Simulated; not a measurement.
Species: No XI. Configuration: [Rn] 5f6.

All-electron calculation, scalar-relativistic Kohn-Sham, BLYP, spin-polarised, spherical densities, finite nucleus; open shells are filled with parallel spins first (spin-orbit coupling, left out, can overturn this in heavy ions); Fermi nuclear charge, rms radius 5.9 fm (estimated from 0.836 A^(1/3) + 0.57 fm). Program: a radial shooting solver on a logarithmic mesh with Libxc functionals.

Energy parts (eV):
total: -993616.91
kinetic: 1228181.81
electron-nucleus: -2553204.37
Hartree: 346782.54
exchange-correlation: -15376.89

Orbitals (lengths in bohr, moments of r in powers of bohr):
1s down: occ. 1; eigenvalue (eV) -150139.7; <r^4> 1.106e-07; <r> 0.01161; <r^2> 0.0001927
1s up: occ. 1; eigenvalue (eV) -150139.7; <r^4> 1.106e-07; <r> 0.01161; <r^2> 0.0001927
2s up: occ. 1; eigenvalue (eV) -29408.42; <r^4> 0.00001432; <r> 0.04870; <r^2> 0.002838
2s down: occ. 1; eigenvalue (eV) -29408.37; <r^4> 0.00001432; <r> 0.04870; <r^2> 0.002838
2p up: occ. 3; eigenvalue (eV) -23451.99; <r^4> 0.00001473; <r> 0.04692; <r^2> 0.002706
2p down: occ. 3; eigenvalue (eV) -23451.94; <r^4> 0.00001473; <r> 0.04692; <r^2> 0.002706
3s up: occ. 1; eigenvalue (eV) -7804.607; <r^4> 0.0005038; <r> 0.1261; <r^2> 0.01824
3s down: occ. 1; eigenvalue (eV) -7803.307; <r^4> 0.0005036; <r> 0.1261; <r^2> 0.01824
3p up: occ. 3; eigenvalue (eV) -6188.790; <r^4> 0.0006586; <r> 0.1329; <r^2> 0.02051
3p down: occ. 3; eigenvalue (eV) -6187.393; <r^4> 0.0006585; <r> 0.1329; <r^2> 0.02051
3d up: occ. 5; eigenvalue (eV) -5004.937; <r^4> 0.0005176; <r> 0.1216; <r^2> 0.01727
3d down: occ. 5; eigenvalue (eV) -5003.822; <r^4> 0.0005174; <r> 0.1216; <r^2> 0.01727
4s up: occ. 1; eigenvalue (eV) -2240.840; <r^4> 0.009665; <r> 0.2701; <r^2> 0.08235
4s down: occ. 1; eigenvalue (eV) -2240.024; <r^4> 0.009665; <r> 0.2702; <r^2> 0.08236
4p up: occ. 3; eigenvalue (eV) -1714.977; <r^4> 0.01428; <r> 0.2958; <r^2> 0.09930
4p down: occ. 3; eigenvalue (eV) -1714.298; <r^4> 0.01427; <r> 0.2958; <r^2> 0.09928
4d up: occ. 5; eigenvalue (eV) -1263.830; <r^4> 0.01746; <r> 0.3054; <r^2> 0.1072
4d down: occ. 5; eigenvalue (eV) -1263.056; <r^4> 0.01742; <r> 0.3054; <r^2> 0.1071
4f up: occ. 7; eigenvalue (eV) -814.2415; <r^4> 0.01722; <r> 0.2940; <r^2> 0.1002
4f down: occ. 7; eigenvalue (eV) -813.0043; <r^4> 0.01716; <r> 0.2939; <r^2> 0.1001
5s up: occ. 1; eigenvalue (eV) -664.1945; <r^4> 0.1503; <r> 0.5430; <r^2> 0.3292
5s down: occ. 1; eigenvalue (eV) -660.3716; <r^4> 0.1491; <r> 0.5417; <r^2> 0.3279
5p up: occ. 3; eigenvalue (eV) -492.6521; <r^4> 0.2508; <r> 0.6142; <r^2> 0.4227
5p down: occ. 3; eigenvalue (eV) -487.9430; <r^4> 0.2494; <r> 0.6130; <r^2> 0.4212
5d up: occ. 5; eigenvalue (eV) -333.3681; <r^4> 0.4330; <r> 0.6949; <r^2> 0.5456
5d down: occ. 5; eigenvalue (eV) -328.2248; <r^4> 0.4341; <r> 0.6944; <r^2> 0.5453
6s up: occ. 1; eigenvalue (eV) -227.4975; <r^4> 2.319; <r> 1.084; <r^2> 1.302
6s down: occ. 1; eigenvalue (eV) -223.8713; <r^4> 2.387; <r> 1.091; <r^2> 1.321
5f up: occ. 6; eigenvalue (eV) -182.2258; <r^4> 1.075; <r> 0.8450; <r^2> 0.8220
5f down: occ. 0; eigenvalue (eV) -177.2686; <r^4> 1.120; <r> 0.8506; <r^2> 0.8349
6p up: occ. 3; eigenvalue (eV) -175.9721; <r^4> 4.333; <r> 1.265; <r^2> 1.776
6p down: occ. 3; eigenvalue (eV) -173.4313; <r^4> 4.488; <r> 1.277; <r^2> 1.808

The highest occupied level is 6p down at -173.43 eV. The configuration is held as typed, so some empty levels lie below it. The density falls to 0.001 e/bohr^3 at r = 2.60 bohr.

Timing: the calculation behind this took 0.41 s on one thread (processor not recorded).
